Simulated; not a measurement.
All-electron atom: Os3+ in [Xe] 4f14 5d(3/2: 4, 5/2: 0) 6p(1/2: 1, 3/2: 0) (not the ground configuration).

Method: Dirac Kohn-Sham, PBE, spin-unpolarised, spherical densities, finite nucleus; Fermi nuclear charge, rms radius 5.4126 fm; computed with a radial shooting solver on a logarithmic mesh with Libxc functionals.

Energy parts (Ry):
part                       energy
total                 -34552.4745
kinetic                39201.9044
electron-nucleus      -86373.8643
Hartree                13298.8437
exchange-correlation    -679.3584

Orbitals (lengths in bohr, moments of r in powers of bohr; r(90%) holds 90 % of the orbital's charge):
| orbital | occ. | eigenvalue (Ry) | r(90%) |
|---|---|---|---|
| 1s1/2 | 2 | -5422.040 | 0.0323 |
| 2s1/2 | 2 | -945.8152 | 0.116 |
| 2p1/2 | 2 | -905.8541 | 0.102 |
| 2p3/2 | 4 | -793.3181 | 0.113 |
| 3s1/2 | 2 | -222.0782 | 0.284 |
| 3p1/2 | 2 | -204.1557 | 0.276 |
| 3p3/2 | 4 | -179.6142 | 0.297 |
| 3d3/2 | 4 | -149.5212 | 0.270 |
| 3d5/2 | 6 | -144.2049 | 0.276 |
| 4s1/2 | 2 | -48.90498 | 0.620 |
| 4p1/2 | 2 | -41.37476 | 0.634 |
| 4p3/2 | 4 | -35.61052 | 0.682 |
| 4d3/2 | 4 | -23.23837 | 0.722 |
| 4d5/2 | 6 | -22.17055 | 0.739 |
| 5s1/2 | 2 | -9.27148 | 1.43 |
| 5p1/2 | 2 | -6.93080 | 1.58 |
| 4f5/2 | 6 | -6.51263 | 0.900 |
| 4f7/2 | 8 | -6.30612 | 0.914 |
| 5p3/2 | 4 | -6.00873 | 1.71 |
| 5d3/2 | 4 | -2.86578 | 2.33 |
| 5d5/2 | 0 | -2.76663 | 2.39 |
| 6p1/2 | 1 | -1.83418 | 3.98 |
| 6p3/2 | 0 | -1.69809 | 4.24 |

The highest occupied level is 6p1/2 at -24.955 eV. The configuration is held as typed, so some empty levels lie below it. Summed over all electrons, <r^2> = 41.60 bohr^2, which gives a Langevin (diamagnetic) susceptibility term of -32.9 x 10^-6 cm^3/mol. The electron density at the nucleus is 1.675e+06 e/bohr^3. The density falls to 0.001 e/bohr^3 at r = 3.91 bohr.

Cost: the run behind this took 0.19 s of wall time on one thread (processor not recorded).
